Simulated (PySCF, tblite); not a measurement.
Isomers of C4H11NOSi, one GFN2-xTB conformer each. Single-point energies are computed at PBE0/pcSseg-1 (PySCF, gas phase, no added dispersion term), electronic only.

| SMILES | GFN2-xTB relative energy (kcal/mol) |
| --- | --- |
| CO[C@@H]1CCN[SiH2]1 | 28.1 |
| [H]/N=C/CCO[SiH2]C | 28.7 |
| CO[Si]1(N)CCC1 | 20.5 |
| CCC/C=N\[SiH2]O | 0.0 |
| C=C(C)O[SiH2]NC | 2.1 |
| [H]/N=C/C(C)(C)[SiH2]O | 20.8 |
| CCC/C=N/[SiH2]O | 1.2 |

Conformers: `[CH3:1][O:2][C@@H:3]1[CH2:4][CH2:5][NH:6][SiH2:7]1` with C1–O2–C3–C4 -70°, O2–C3–C4–C5 -154°, C3–C4–C5–N6 41°, C4–C5–N6–Si7 -29°, C5–N6–Si7–C3 7°; `[H]/[N:7]=[CH:6]/[CH2:5][CH2:4][O:3][SiH2:2][CH3:1]` with C1–Si2–O3–C4 -178°, Si2–O3–C4–C5 -176°, O3–C4–C5–C6 67°, C4–C5–C6–N7 129°; `[CH3:1][O:2][Si:3]1([NH2:4])[CH2:5][CH2:6][CH2:7]1` with C1–O2–Si3–N4 41°, O2–Si3–N4–H 42° and 179°, O2–Si3–C5–C6 131°, Si3–C5–C6–C7 -12°, C5–C6–C7–Si3 12°, O2–Si3–C7–C6 -116°; `[CH3:1][CH2:2][CH2:3]/[CH:4]=[N:5]\[SiH2:6][OH:7]` with C1–C2–C3–C4 65°, C2–C3–C4–N5 -117°, C4–N5–Si6–O7 136°, N5–Si6–O7–H 39°; `[CH2:1]=[C:2]([CH3:3])[O:4][SiH2:5][NH:6][CH3:7]` with C1–C2–O4–Si5 -2°, C2–O4–Si5–N6 174°, O4–Si5–N6–C7 176°; `[H]/[N:5]=[CH:4]/[C:2]([CH3:1])([CH3:3])[SiH2:6][OH:7]` with C1–C2–C4–N5 -174°, C1–C2–Si6–O7 -169°, C2–Si6–O7–H 15°; `[CH3:1][CH2:2][CH2:3]/[CH:4]=[N:5]/[SiH2:6][OH:7]` with C1–C2–C3–C4 -66°, C2–C3–C4–N5 134°, C4–N5–Si6–O7 136°, N5–Si6–O7–H 39°.

Question: What does PBE0/pcSseg-1 give for the same structures?

Answer: 
| SMILES | PBE0/pcSseg-1 E (Eh) | PBE0/pcSseg-1 (kcal/mol) | GFN2-xTB (kcal/mol) | point group |
| --- | --- | --- | --- | --- |
| CO[Si]1(N)CCC1 | -578.06137 | 0.0 | 20.5 | C1 |
| CCC/C=N/[SiH2]O | -578.04957 | 7.4 | 1.2 | C1 |
| CCC/C=N\[SiH2]O | -578.04753 | 8.7 | 0.0 | C1 |
| [H]/N=C/C(C)(C)[SiH2]O | -578.03717 | 15.2 | 20.8 | C1 |
| C=C(C)O[SiH2]NC | -578.03468 | 16.8 | 2.1 | – |
| [H]/N=C/CCO[SiH2]C | -578.02178 | 24.8 | 28.7 | C1 |
| CO[C@@H]1CCN[SiH2]1 | -578.00301 | 36.6 | 28.1 | C1 |

GFN2-xTB puts CCC/C=N\[SiH2]O lowest instead; measured from each level's own lowest isomer, the values differ by up to 20.5 kcal/mol (CO[Si]1(N)CCC1: 20.5 against 0.0). As drawn, the lowest has a four-membered ring and an Si–O bond, which the highest lacks. Neighbours under 2.5 kcal/mol apart (CCC/C=N/[SiH2]O and CCC/C=N\[SiH2]O; [H]/N=C/C(C)(C)[SiH2]O and C=C(C)O[SiH2]NC) can change places with a better method, another conformer or zero-point energy. CCC/C=N/[SiH2]O and CCC/C=N\[SiH2]O are stereoisomers, 1.3 kcal/mol apart in the conformers taken.

Question: Which frontier levels, dipoles and rotational constants go with these structures?

Answer: 
```json
{"SMILES": "CO[Si]1(N)CCC1", "HOMO (eV, PBE0/pcSseg-1)": "-6.96", "LUMO (eV)": "1.10", "dipole (D)": "1.74", "A, B, C (MHz)": "3671, 1528, 1384"}
{"SMILES": "CCC/C=N/[SiH2]O", "HOMO (eV, PBE0/pcSseg-1)": "-6.94", "LUMO (eV)": "-0.60", "dipole (D)": "2.47", "A, B, C (MHz)": "4934, 844.0, 770.8"}
{"SMILES": "CCC/C=N\\[SiH2]O", "HOMO (eV, PBE0/pcSseg-1)": "-6.88", "LUMO (eV)": "-0.60", "dipole (D)": "2.46", "A, B, C (MHz)": "3946, 1075, 956.0"}
{"SMILES": "[H]/N=C/C(C)(C)[SiH2]O", "HOMO (eV, PBE0/pcSseg-1)": "-7.47", "LUMO (eV)": "-0.73", "dipole (D)": "3.12", "A, B, C (MHz)": "2548, 2038, 1543"}
{"SMILES": "C=C(C)O[SiH2]NC", "HOMO (eV, PBE0/pcSseg-1)": "-6.58", "LUMO (eV)": "0.71", "dipole (D)": "1.06", "A, B, C (MHz)": "6091, 998.1, 876.7"}
{"SMILES": "[H]/N=C/CCO[SiH2]C", "HOMO (eV, PBE0/pcSseg-1)": "-7.23", "LUMO (eV)": "0.05", "dipole (D)": "1.70", "A, B, C (MHz)": "5011, 865.1, 795.5"}
{"SMILES": "CO[C@@H]1CCN[SiH2]1", "HOMO (eV, PBE0/pcSseg-1)": "-6.54", "LUMO (eV)": "0.78", "dipole (D)": "1.90", "A, B, C (MHz)": "3923, 1592, 1207"}
```

Question: What happens when harmonic zero-point energies from GFN2-xTB frequencies are added?

Answer: 
```
                SMILES  ZPE (kcal/mol)  electronic (kcal/mol)  with ZPE (kcal/mol)
        CO[Si]1(N)CCC1            93.8                    0.0                  0.0
       CCC/C=N/[SiH2]O            90.1                    7.4                  3.6
       CCC/C=N\[SiH2]O            90.4                    8.7                  5.3
[H]/N=C/C(C)(C)[SiH2]O            90.0                   15.2                 11.3
       C=C(C)O[SiH2]NC            89.9                   16.8                 12.8
    [H]/N=C/CCO[SiH2]C            89.7                   24.8                 20.7
   CO[C@@H]1CCN[SiH2]1            91.5                   36.6                 34.3
```

The zero-point energies span 4.1 kcal/mol. The order is unchanged.

Wall time of the runs with 18 atoms in the input: PBE0/pcSseg-1 NMR shielding in PySCF (7 runs), 35 to 64 s each. They ran on one thread of various Arm Neoverse and Intel Xeon processors. The times give a sense of scale. The hosts were shared, so the times are rough.
